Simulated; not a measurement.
`O=C=[N][GeH3]` → `O[C]1=[N][GeH2]1`  (isomerisation)

Calculated with an electronic-structure code (gas phase, PBE0-D4/def2-TZVP geometries, no zero-point term in ΔE). CCSD(T)/CBS adds triple-zeta CCSD(T) − MP2 to the extrapolated MP2 energy (def2 sets, frozen cores). DFT in def2-TZVPP. B3LYP here is the variant with VWN-RPA as its local correlation; programs differ in this. HSE06 is defined as in plane-wave codes. For Ge outer-core shells are correlated without core-valence functions, which leaves a few kJ/mol of doubt a bond. Scalar relativity is left out up to krypton. One conformer a species, not always the lowest.

`O=C=[N][GeH3]`:

Cartesian coordinates in Å:
```
O 1.554 -1.978 -1.561
C 1.141 -1.056 -0.977
N 0.784 -0.073 -0.393
Ge -0.614 0.639 0.556
H -0.171 2.048 0.949
H -0.849 -0.246 1.787
H -1.844 0.666 -0.361
```

`O[C]1=[N][GeH2]1`:

Z-matrix (Å, degrees):
```
Ge
C 1 1.861
N 1 1.938 2 38.8
H 1 1.525 2 121.0 3 93.8
H 1 1.525 2 121.0 3 -93.8
O 2 1.324 1 153.2 3 180.0
H 6 0.972 2 107.4 1 -180.0
```

```json
{"level": "PBE-D4", "ΔE (kJ/mol)": "206.7", "difference from CCSD(T)/CBS": "-0.4"}
{"level": "revPBE-D4", "ΔE (kJ/mol)": "210.9", "difference from CCSD(T)/CBS": "3.8"}
{"level": "BLYP-D4", "ΔE (kJ/mol)": "225.6", "difference from CCSD(T)/CBS": "18.5"}
{"level": "B97M-V", "ΔE (kJ/mol)": "227.6", "difference from CCSD(T)/CBS": "20.5"}
{"level": "PBE0-D4", "ΔE (kJ/mol)": "214.6", "difference from CCSD(T)/CBS": "7.5"}
{"level": "B3LYP-D4", "ΔE (kJ/mol)": "230.6", "difference from CCSD(T)/CBS": "23.5"}
{"level": "r2SCANh-D4", "ΔE (kJ/mol)": "222.7", "difference from CCSD(T)/CBS": "15.6"}
{"level": "r2SCAN0-D4", "ΔE (kJ/mol)": "224.1", "difference from CCSD(T)/CBS": "17.0"}
{"level": "HSE06-D4", "ΔE (kJ/mol)": "213.9", "difference from CCSD(T)/CBS": "6.8"}
{"level": "BHLYP-D4", "ΔE (kJ/mol)": "241.3", "difference from CCSD(T)/CBS": "34.2"}
{"level": "CAM-B3LYP-D4", "ΔE (kJ/mol)": "232.4", "difference from CCSD(T)/CBS": "25.3"}
{"level": "ωB97X-V", "ΔE (kJ/mol)": "225.2", "difference from CCSD(T)/CBS": "18.1"}
{"level": "ωB97M-V", "ΔE (kJ/mol)": "218.1", "difference from CCSD(T)/CBS": "11.0"}
{"level": "B2PLYP", "ΔE (kJ/mol)": "230.3", "difference from CCSD(T)/CBS": "23.2"}
{"level": "PBE-QIDH", "ΔE (kJ/mol)": "221.3", "difference from CCSD(T)/CBS": "14.2"}
{"level": "PBE", "ΔE (kJ/mol)": "207.4", "difference from CCSD(T)/CBS": "0.3"}
{"level": "revPBE", "ΔE (kJ/mol)": "213.4", "difference from CCSD(T)/CBS": "6.3"}
{"level": "PBE0", "ΔE (kJ/mol)": "215.0", "difference from CCSD(T)/CBS": "7.9"}
{"level": "B3LYP", "ΔE (kJ/mol)": "231.7", "difference from CCSD(T)/CBS": "24.6"}
{"level": "r2SCANh", "ΔE (kJ/mol)": "222.7", "difference from CCSD(T)/CBS": "15.6"}
{"level": "r2SCAN0", "ΔE (kJ/mol)": "224.1", "difference from CCSD(T)/CBS": "17.0"}
{"level": "HSE06", "ΔE (kJ/mol)": "214.3", "difference from CCSD(T)/CBS": "7.2"}
{"level": "BHLYP", "ΔE (kJ/mol)": "242.2", "difference from CCSD(T)/CBS": "35.1"}
{"level": "CAM-B3LYP", "ΔE (kJ/mol)": "232.9", "difference from CCSD(T)/CBS": "25.8"}
{"level": "LC-ωPBE", "ΔE (kJ/mol)": "226.7", "difference from CCSD(T)/CBS": "19.6"}
{"level": "RPA@PBE/def2-TZVPP", "ΔE (kJ/mol)": "215.7", "difference from CCSD(T)/CBS": "8.6"}
{"level": "HF/def2-SVP", "ΔE (kJ/mol)": "286.9", "difference from CCSD(T)/CBS": "79.8"}
{"level": "MP2/def2-SVP", "ΔE (kJ/mol)": "244.4", "difference from CCSD(T)/CBS": "37.3"}
{"level": "CCSD/def2-SVP", "ΔE (kJ/mol)": "240.3", "difference from CCSD(T)/CBS": "33.2"}
{"level": "CCSD(T)/def2-SVP", "ΔE (kJ/mol)": "236.7", "difference from CCSD(T)/CBS": "29.6"}
{"level": "HF/def2-TZVPP", "ΔE (kJ/mol)": "276.5", "difference from CCSD(T)/CBS": "69.4"}
{"level": "MP2/def2-TZVPP", "ΔE (kJ/mol)": "220.5", "difference from CCSD(T)/CBS": "13.4"}
{"level": "SCS-MP2/def2-TZVPP", "ΔE (kJ/mol)": "229.1", "difference from CCSD(T)/CBS": "22.0"}
{"level": "CCSD/def2-TZVPP", "ΔE (kJ/mol)": "223.1", "difference from CCSD(T)/CBS": "16.0"}
{"level": "CCSD(T)/def2-TZVPP", "ΔE (kJ/mol)": "216.4", "difference from CCSD(T)/CBS": "9.3"}
{"level": "HF/def2-QZVPP", "ΔE (kJ/mol)": "276.3", "difference from CCSD(T)/CBS": "69.2"}
{"level": "MP2/def2-QZVPP", "ΔE (kJ/mol)": "215.1", "difference from CCSD(T)/CBS": "8.0"}
{"level": "SCS-MP2/def2-QZVPP", "ΔE (kJ/mol)": "224.5", "difference from CCSD(T)/CBS": "17.4"}
{"level": "HF/CBS(def2)", "ΔE (kJ/mol)": "276.2", "difference from CCSD(T)/CBS": "69.1"}
{"level": "CCSD/CBS(def2)", "ΔE (kJ/mol)": "213.8", "difference from CCSD(T)/CBS": "6.7"}
{"level": "CCSD(T)/CBS", "ΔE (kJ/mol)": "207.1", "difference from CCSD(T)/CBS": "0"}
```

Largest T1 diagnostic among the species: 0.015.

At CCSD(T), def2-SVP lies +29.6 kJ/mol from the extrapolated value and def2-TZVPP +9.3 kJ/mol. Leaving LDA and LC-ωPBE aside and taking each functional with its dispersion term where it has one, the values spread over 34.6 kJ/mol, from PBE-D4 to BHLYP-D4. LDA lies −16.3 kJ/mol from PBE without D4. In def2-TZVPP, CCSD(T) changes the Hartree–Fock value by −60.0 kJ/mol (the triples alone add −6.7 kJ/mol) and MP2 changes it by −55.9 kJ/mol.

CCSD(T)/CBS has its own doubt, a few kJ/mol and more with outer-core shells, so smaller differences from it don't rank the levels.

Wall times of runs on species here (7 atoms): BLYP-D4/def2-TZVPP single point (2 runs), 1.5 to 1.9 s each on 2 threads; PBE0-D4/def2-TZVPP single point (2 runs), 1.9 to 3 s each on 2 threads; B3LYP-D4/def2-TZVPP single point (2 runs), 2.7 to 3.9 s each on 2 threads; wB97X-V/def2-TZVPP single point (2 runs), 5.5 to 8 s each on 2 threads; CCSD(T)/def2-QZVPP single point, 11 s on one NVIDIA H100 GPU, with 2 threads; PBE0-D4/def2-TZVP vibrational analysis (2 runs), 85 s to 1.8 min each on 2 threads. They ran on AMD EPYC 7R13 or Arm Neoverse V1. The hosts and some GPUs were shared with other jobs. The program was a development build.
